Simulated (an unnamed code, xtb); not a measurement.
One start, two levels: C2H8Cl2Si2 (intended: SMILES C[Si@H](Cl)C[SiH2]Cl), force-field geometry of the drawing.

```xyz
14

C      0.2357    -1.2141     2.0517
Si    -0.5642    -0.1978     0.7063
Cl    -2.2526    -1.2153    -0.0015
C      0.6686     0.0645    -0.6758
Si     0.0399     1.3450    -1.8848
Cl    -1.5403     0.5700    -3.0206
H      0.5444    -2.1963     1.6385
H     -0.4891    -1.3706     2.8767
H      1.1268    -0.6786     2.4384
H     -0.9664     1.1021     1.2639
H      1.6224     0.4254    -0.2395
H      0.8485    -0.8941    -1.2043
H     -0.4078     2.5413    -1.1560
H      1.1340     1.7185    -2.7931
```
Charge 0, spin multiplicity 1.

With GFN2-xTB in xtb the first stationary point (very flat minimum (lowest mode 18 cm⁻¹; its symmetry is not resolved)) lies 5.32 kcal/mol below the start; the intended bonds are there; point group C1.

Question: What does PBE0/def2-TZVP, restricted (unnamed code) give from the same start?

Answer: The same connectivity: the first stationary point (minimum) lies 3.11 kcal/mol below the start; the intended bonds are there; point group C1.
Bonds (Å): C1–Si2 1.859, C1–H7 1.092, C1–H8 1.092, C1–H9 1.094, Si2–Cl3 2.065, Si2–C4 1.866, Si2–H10 1.485, C4–Si5 1.867, C4–H11 1.098, C4–H12 1.095, Si5–Cl6 2.057, Si5–H13 1.483, Si5–H14 1.484; angles (°): Si2–C1–H7 110.9, Si2–C1–H8 110.6, Si2–C1–H9 110.4, H7–C1–H8 108.3, H7–C1–H9 108.4, H8–C1–H9 108.3, C1–Si2–Cl3 108.6, C1–Si2–C4 112.4, C1–Si2–H10 110.8, Cl3–Si2–C4 109.5, Cl3–Si2–H10 106.5, C4–Si2–H10 108.9, Si2–C4–Si5 116.9, Si2–C4–H11 106.7 (the first ones only). PBE0: Another start of this set ends 1.27 kcal/mol lower at this level (same bonds; that end against this one: another conformation, Cl–Si–C–Si torsions 50/165° against 54/90°; C1). Bonds are judged by distance (1.2 times the sum of covalent radii, 1.32 for bridging hydrogen, 1.5 where pieces are held stiffly; atoms across a flat four-ring of two O, N, S or halogen bridges, and doubly bridged s-block atoms, are not joined).
